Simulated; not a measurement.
Reactions of C2H7AlBF (`C[BH][Al]([CH3])[F]`).

Program: an electronic-structure code. Geometries: PBE0-D4/def2-TZVP. ΔE: electronic, gas phase. CBS: MP2 limit from def2 TZ/QZ plus the TZ coupled-cluster correction, frozen cores. This one scheme is used for every species. DFT in def2-TZVPP. B3LYP here is the variant with VWN-RPA as its local correlation; programs differ in this. def2 core potentials past Kr. For W outer-core shells are correlated without core-valence functions, which leaves a few kJ/mol of doubt a bond. Each species was taken in one conformer, which may not be the lowest.

```tsv
reaction	B3LYP-D4 (kcal/mol)	CCSD/CBS(def2) (kcal/mol)	CCSD(T)/CBS(def2) (kcal/mol)
`C[BH][Al]([CH3])[F]` + `[O]=[W]([OH])([OH])([Cl])[Cl]` → `C[O][W](=[O])([OH])([Cl])[Cl]` + `C[BH][AlH][F]`	18.2	19.7	19.5
`C[BH][Al]([CH3])[F]` + H₂O → `[CH3][Al]([OH])[F]` + `BC`	-42.8	-42.3	-41.8
`C[BH][Al]([CH3])[F]` + `C[SiH3]` → `[CH3][Al]([F])[CH2][SiH3]` + `BC`	-10.9	-11.3	-11.5
`C[BH][Al]([CH3])[F]` + `F[SiH3]` → `[CH3][Al]([F])[SiH2]F` + `BC`	-6.7	-5.9	-5.9
`C[BH][Al]([CH3])[F]` + `OB(O)O[SiH3]` → `COB(O)O[SiH3]` + `C[BH][AlH][F]`	25.9	27.3	27.5
```

Largest T1 diagnostic: 0.021, for `C[O][W](=[O])([OH])([Cl])[Cl]`.

Wall times of runs on species here: PBE0-D4/def2-TZVP vibrational analysis (8 runs), 0.8 s to 2.5 min each. They ran on 2 to 4 threads of various AMD EPYC and Arm Neoverse processors (where recorded). Some shared hosts; development build.
